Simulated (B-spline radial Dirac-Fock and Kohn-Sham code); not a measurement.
## How the binding energies of Ds⁵⁺ add up

System: Ds⁵⁺ in the configuration [Rn] 5f14 6d5 (predicted ground configuration); nuclear rms radius 6.0522 fm (A = 282).

Model: Dirac-Fock (average of configuration) total-energy differences with a finite nucleus, the Breit interaction including its frequency dependence, and self-energy and vacuum-polarisation corrections. Program: a B-spline atomic structure program. The model has no electron correlation. Energies are counted from the vacuum level.

All terms are in eV, carry their sign (relaxation lowers the binding energy) and add up to the binding energy; ⟨r⟩ is the mean radius of the orbital in the initial state.

```
subshell  −ε (Koopmans)  relaxation     Gaunt  retardation  self-energy  vacuum polarisation  binding energy  ⟨r⟩ (bohr)
      1s       183293.8     -126.50  -1018.21        98.29      -746.54               252.09        181752.9       0.010
      2s        37182.4      -74.59   -139.31        11.87      -141.02                47.87         36887.2       0.042
   2p1/2        36125.9      -82.45   -229.87        16.99       -29.20                11.16         35812.5       0.033
   2p3/2        26335.0      -70.92   -126.92        33.79       -12.60                -1.26         26157.1       0.046
      3s        10056.2      -43.23    -30.26         2.86       -32.63                11.56          9964.5       0.110
   3p1/2         9555.4      -45.53    -48.34         2.72        -7.66                 3.01          9459.6       0.102
   3p3/2         7181.6      -39.25    -26.01         7.30        -3.71                -0.41          7119.5       0.125
   3d3/2         6412.3      -43.81    -20.51         2.19         1.64                -0.45          6351.4       0.107
   3d5/2         5999.5      -41.99    -14.59         2.37         0.69                -0.41          5945.6       0.113
      4s         2935.5      -21.71     -7.81         0.75        -9.25                 3.31          2900.8       0.237
   4p1/2         2693.0      -22.18    -12.48         0.64        -2.02                 0.85          2657.9       0.233
   4p3/2         2015.7      -18.86     -5.97         1.90        -0.95                -0.14          1991.7       0.274
   4d3/2         1639.7      -19.58     -3.90         0.34         0.51                -0.15          1616.9       0.266
   4d5/2         1527.5      -18.72     -2.39         0.41         0.26                -0.13          1507.0       0.277
   4f5/2         1034.2      -20.34     -0.51        -0.13         0.53                -0.11          1013.6       0.257
   4f7/2         1001.9      -19.88      0.19        -0.11         0.41                -0.11           982.4       0.262
      5s          809.1       -9.45     -2.01         0.17        -2.65                 0.95           796.1       0.474
   5p1/2          700.7       -9.23     -3.16         0.13        -0.52                 0.23           688.1       0.483
   5p3/2          511.8       -7.31     -1.31         0.49        -0.22                -0.05           503.4       0.565
   5d3/2          352.0       -6.71     -0.63         0.05         0.16                -0.04           344.8       0.602
   5d5/2          324.3       -6.23     -0.27         0.07         0.09                -0.04           317.9       0.627
   5f5/2          134.2       -4.88      0.18        -0.06         0.12                -0.02           129.5       0.739
   5f7/2          128.6       -4.66      0.30        -0.05         0.09                -0.02           124.3       0.756
      6s          196.7       -2.34     -0.42         0.03        -0.65                 0.24           193.6       0.984
   6p1/2          156.4       -2.07     -0.63         0.01        -0.11                 0.05           153.7       1.048
   6p3/2          115.8       -1.25     -0.21         0.09        -0.03                -0.01           114.4       1.259
      6d          67.01       -0.64     -0.02         0.00         0.02                -0.01           66.37       1.630
```

For the deepest level, K (1s), the Breit terms make up -0.506 % of the binding energy, QED -0.272 % and orbital relaxation -0.070 %.

Spin-orbit splittings: 2p 9655.4 eV, 3p 2340.1 eV, 3d 405.8 eV, 4p 666.2 eV, 4d 109.9 eV, 4f 31.27 eV, 5p 184.7 eV, 5d 26.91 eV.

Values without a named source are computed, but for edge energies of neutral atoms, which are taken from tables.
